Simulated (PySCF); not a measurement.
H₅OSi₂, charge +1, singlet, geometry from GFN2-xTB (a state made from the parent by changing its charge). Base run: CASSCF(4,4)/6-31G* (PySCF).

PySCF was given this input:
```python
from pyscf import gto, scf, mcscf
import numpy

mol = gto.M(
    atom='''
Si    1.59767789   -0.38605624    0.26028172
O     0.11243835   -0.02796892    0.01370924
Si   -1.58641245    0.38358956   -0.25715555
H     2.04017186   -1.68079200   -0.21618058
H     2.39899319    0.60873978    0.94405947
H    -1.45384528    1.77783136   -0.65334778
H    -1.93080505   -0.56837444   -1.30273665
H    -2.11173788    0.12088019    1.07476526
''',
    basis='6-31g*',
    charge=1,
    verbose=4,
)

mf = scf.RHF(mol)
mf.kernel()
mc = mcscf.CASSCF(mf, 4, 4)
mc.fix_spin_(ss=0.0)
mc.kernel()
occ = numpy.linalg.eigvalsh(mc.fcisolver.make_rdm1(mc.ci, mc.ncas, mc.nelecas))[::-1]
ss = mc.fcisolver.spin_square(mc.ci, mc.ncas, mc.nelecas)[0]
print('natural occupations', occ.round(4), ' <S^2>', round(ss, 4))
```

The base run was repeated with changes; each row names its change, and settings that it needs were set with it.

```tsv
change	ΔE vs base (kcal/mol)	natural occupations	<S^2> of the state	core-seconds (rough)
base	0.000	1.98 1.97 0.03 0.02	0.00	7
orbitals = fixed (CASCI)	30.57	2.00 2.00 0.00 0.00	0.00	1
start = MP2 natural orbitals	0.000	1.98 1.97 0.03 0.02	0.00	9
orbitals = fixed (CASCI); correction = SC-NEVPT2	-177.4	2.00 2.00 0.00 0.00	0.00	1
active space = 4 electrons, 5 orbitals	-2.45	1.98 1.97 0.03 0.02 0.00	0.00	8
correction = SC-NEVPT2	-172.0	1.98 1.97 0.03 0.02	0.00	9
fix_spin_ = off	0.000	1.98 1.97 0.03 0.02	0.00	7
active space = 4 electrons, 3 orbitals	20.14	2.00 1.98 0.02	0.00	10
active space = 6 electrons, 5 orbitals	-0.65	2.00 1.98 1.97 0.03 0.02	0.00	20
solver = newton	0.000	1.98 1.97 0.03 0.02	0.00	7
active space = 2 electrons, 3 orbitals	18.50	1.98 0.02 0.00	0.00	20
```

Active orbitals are taken around the Fermi level unless the row says otherwise; CASSCF can end in different local minima, and two programs can end on different orbitals. State-averaged rows give the lowest state.
